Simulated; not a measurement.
Calculated with an electronic-structure code (gas phase, PBE0-D4/def2-TZVP geometries, no zero-point term in ΔE). CCSD(T)/CBS is the MP2 limit (def2-TZVPP, def2-QZVPP) plus CCSD(T) − MP2 in def2-TZVPP, frozen cores. This one scheme is used for every species. DFT in def2-TZVPP. Each species was taken in one conformer, which may not be the lowest.

Consider the formal exchange of groups at a C–O bond: `CC(C)(C)O[Si]Cl` + `CCC` → `CCCC(C)(C)C` + `O[Si]Cl`.

```tsv
level	ΔE (kJ/mol)
r2SCAN-D4	-14.9
r2SCANh-D4	-16.5
ωB97X-V	-17.8
PBE-QIDH	-25.0
r2SCANh	-16.3
r2SCAN0	-18.7
HF/CBS(def2)	-8.3
CCSD/CBS(def2)	-25.1
```

Question: What does CCSD(T)/CBS give? (An estimate is asked.)

Answer: the program gave: -25.0 kJ/mol. The listed levels differ from it by 10.1, 8.5, 7.2, 0.0, 8.7, 6.3, 16.7, -0.1 kJ/mol.

Largest T1 diagnostic among the species: 0.014.

In def2-TZVPP, CCSD(T) changes the Hartree–Fock value by −15.6 kJ/mol (the triples alone add +0.0 kJ/mol) and MP2 changes it by −21.2 kJ/mol. From r2SCAN to r2SCAN0 (25 % exact exchange), in def2-TZVPP and without D4, ΔE moves by −4.1 kJ/mol. At CCSD(T), def2-SVP lies +13.6 kJ/mol from the extrapolated value and def2-TZVPP +1.0 kJ/mol.

CCSD(T)/CBS has its own doubt, a few kJ/mol and more with outer-core shells, so smaller differences from it don't rank the levels.

Wall times of runs on species here: PBE0-D4/def2-TZVP vibrational analysis (3 runs), 26 s to 2.6 min each. They ran on 2 threads of AMD EPYC 7R13 (where recorded), plus one NVIDIA H100 GPU for one of the runs. Some shared hosts and GPUs; development build.
